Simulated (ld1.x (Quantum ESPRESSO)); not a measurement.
# Pseudopotential generation for carbon (C): RRKJ, PBEsol, scalar-relativistic.

ld1.x (Quantum ESPRESSO) 7.5 input, shortened:

```
&input
   title='C', zed=6., rel=1, dft='PBESOL', iswitch=3,
   config='[He] 2s2 2p2'
 /
 &inputp
   pseudotype=2, tm=.false., lloc=-1, rcloc=2.55,
   nlcc=.false.
 /
2
2S  1  0   2.00   0.00  1.15  1.15  0.0
2P  2  1   2.00   0.00  3.00  3.00  0.0
 &test
   configts(1)='2s2 2p2'
 /
```

All-electron outer shells of the reference configuration (PBEsol, scalar-relativistic, ld1.x):

```json
{"shell": "1s", "level (eV)": "-272.04", "outermost node (bohr)": "–", "outermost maximum (bohr)": "0.18"}
{"shell": "2s", "level (eV)": "-13.65", "outermost node (bohr)": "0.38", "outermost maximum (bohr)": "1.22"}
{"shell": "2p", "level (eV)": "-5.23", "outermost node (bohr)": "–", "outermost maximum (bohr)": "1.20"}
```

Estimate the cutoffs (Ry, on a coarse ladder) from which the occupation-weighted sum of valence levels, in a spherical-Bessel basis at the reference potential, stays within 10 and 1 mRy of its value at 400 Ry.

50 Ry and 70 Ry.

Does the potential have ghost states?

No extra level below or beside the all-electron valence levels (s, p, d, f tested).

Which valence shell sets the plane-wave cutoff?

2s: its level needs 70 Ry to come within 1 mRy, against 15 Ry for 2p.

Tests: 2s2 2p1; 2s2 2p0; 2s1 2p0; 2s1 2p2; 2s2 2p1.5; 2s0 2p4; 2s1 2p3. Which has the largest error in its energy relative to the reference configuration, and how large is it?

2s1 2p0, with +2946 meV (all-electron minus pseudo) on +82.77 eV.

Timing: the calculation behind this took 0.86 s of wall time on one thread (processor not recorded).
